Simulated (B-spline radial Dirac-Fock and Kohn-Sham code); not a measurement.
**Lr⁶⁺: input and output of one calculation**

ΔSCF core binding energies without Breit or QED terms, calculated with a B-spline atomic structure program. Keys: rel is the Hamiltonian (dirac, or spin-free x2c and nr, where L3 and M5 stand for the whole 2p and 3d shells), method is hf or an exchange,correlation pair (spin-unpolarised, also for the hole states), nuc the nuclear model, radius_factor scales its radius, rmax is the box in bohr, h the logarithmic mesh step, order the B-spline order, points the quadrature points per cell, c_factor scales the speed of light, and damp, ndamp, maxit and tol steer the iteration. The run stops when the commutator error falls below 10·tol·max(1, Z/10), or the numerical noise floor, and the energy has settled to about 1e-8 Ha; the virial ratio is −V/T.

Input (task.json):

```json
{"items": [{"Z": 103, "q": 6, "cfg": [[1, 0, 2], [2, 0, 2], [2, 1, 6], [3, 0, 2], [3, 1, 6], [3, 2, 10], [4, 0, 2], [4, 1, 6], [4, 2, 10], [4, 3, 14], [5, 0, 2], [5, 1, 6], [5, 2, 10], [5, 3, 11], [6, 0, 2], [6, 1, 6]], "A": 266, "rrms": 5.9465, "do": "settings", "holes": ["K", "L3", "M5"],
  "settings": [{"rel": "dirac", "method": "hf", "nuc": "fermi", "radius_factor": 1.0, "rmax": 45.0, "h": 0.22, "order": 8, "points": 10, "c_factor": 1.0, "maxit": 60, "damp": 0.5, "ndamp": 3, "tol": 1e-08}]}]}
```

Command: `python xray2_run.py task.json out`

Ground-state iterations:

```
iter   energy (Ha)        error
   1   -37664.00059812  4.41e+00
   2   -37688.17750579  7.34e-01
   3   -37698.04540830  2.14e-01
   4   -37698.69091542  7.51e-02
   5   -37698.75591297  1.99e-02
   6   -37698.76297119  6.72e-03
   7   -37698.76396666  8.13e-04
   8   -37698.76398450  2.13e-04
   9   -37698.76398551  6.93e-06
  10   -37698.76398551  8.56e-07
```

The ground state converged in 10 iterations, with total energy -37698.76399 Ha, virial ratio 1.76041 and highest orbital energy -102.82 eV. ΔSCF binding energies: K (1s) 154157.8 eV, L3 (2p3/2) 22541.1 eV, M5 (3d5/2) 4987.2 eV.
